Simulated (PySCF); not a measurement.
Effect of structural changes

Theory: quadratic response PBE0/def2-SVPD first hyperpolarisability, Taylor convention, gas phase (PySCF). Geometry: GFN2-xTB.

Each molecule in one low-energy conformer. The parent is [C-]#[N+]C=C.

The calculation is non-relativistic, which matters for the atoms heavier than Zn.

(1) How does the norm of the vector part βᵢ = ⅓ Σⱼ (βᵢⱼⱼ + βⱼᵢⱼ + βⱼⱼᵢ) of the static first hyperpolarisability change along this series?
- [C-]#[N+]C=C (base)
- [C-]#[N+]/C=C/SC (H replaced by SCH3)
- [C-]#[N+]/C=C/C=C (H replaced by vinyl)
- [C-]#[N+]/C=C/Br (H replaced by Br)

Results:

(1) 
| molecule | static β vector norm (au) | static β HRS (au) | S1 (eV) |
| --- | --- | --- | --- |
| [C-]#[N+]C=C | 54 | 35 | 6.27 |
| [C-]#[N+]/C=C/SC | 535 | 253 | 5.09 |
| [C-]#[N+]/C=C/C=C | 214 | 108 | 5.19 |
| [C-]#[N+]/C=C/Br | 239 | 130 | 5.55 |

The norm of the vector part βᵢ = ⅓ Σⱼ (βᵢⱼⱼ + βⱼᵢⱼ + βⱼⱼᵢ) of the static first hyperpolarisability is lowest for [C-]#[N+]C=C and highest for [C-]#[N+]/C=C/SC.

Time and hardware: 4 timed runs behind this (inputs of 7 to 11 atoms) took 7 to 24 s of wall time each, on one thread of various Arm Neoverse processors. The hosts were shared with other jobs, which can slow a run.
